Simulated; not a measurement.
No56+, 46 electrons, occupied as [Kr] 4d10 (the NIST ground configuration).

Calculated with a radial shooting solver on a logarithmic mesh with Libxc functionals: scalar-relativistic Kohn-Sham, SCAN, spin-polarised, spherical densities, finite nucleus; meta-GGA in the generalised Kohn-Sham scheme; Fermi nuclear charge, rms radius 5.9 fm (estimated from 0.836 A^(1/3) + 0.57 fm).

Energy parts (eV):
part                       energy
total                  -931897.03
kinetic                1165847.37
electron-nucleus      -2272082.12
Hartree                 186538.38
exchange-correlation    -12200.65

Orbitals (lengths in bohr, moments of r in powers of bohr; <r^-3> diverges for s and p1/2; r(max) is where P^2 peaks):
| orbital | occ. | eigenvalue (eV) | <r^-3> | <r> | r(max) | <r^2> |
|---|---|---|---|---|---|---|
| 1s | 2 | -153034.2 | - | 0.01161 | 0.006631 | 0.0001927 |
| 2s | 2 | -32226.51 | - | 0.04867 | 0.04081 | 0.002835 |
| 2p | 6 | -26248.28 | 74780 | 0.04690 | 0.03612 | 0.002705 |
| 3s | 2 | -10545.39 | - | 0.1252 | 0.1162 | 0.01796 |
| 3p | 6 | -8906.942 | 19330 | 0.1314 | 0.1214 | 0.02006 |
| 3d | 10 | -7726.414 | 1922 | 0.1202 | 0.09993 | 0.01681 |
| 4s | 2 | -4685.385 | - | 0.2557 | 0.2502 | 0.07366 |
| 4p | 6 | -4103.872 | 6333 | 0.2737 | 0.2686 | 0.08486 |
| 4d | 10 | -3634.677 | 622.7 | 0.2741 | 0.2657 | 0.08594 |

The highest occupied level is 4d at -3634.7 eV. Summed over all electrons, <r^2> = 1.863 bohr^2, which gives a Langevin (diamagnetic) susceptibility term of -1.48 x 10^-6 cm^3/mol. The density falls to 0.001 e/bohr^3 at r = 0.79 bohr.

Time and hardware: the calculation behind this took 0.18 s of wall time on one thread (processor not recorded).
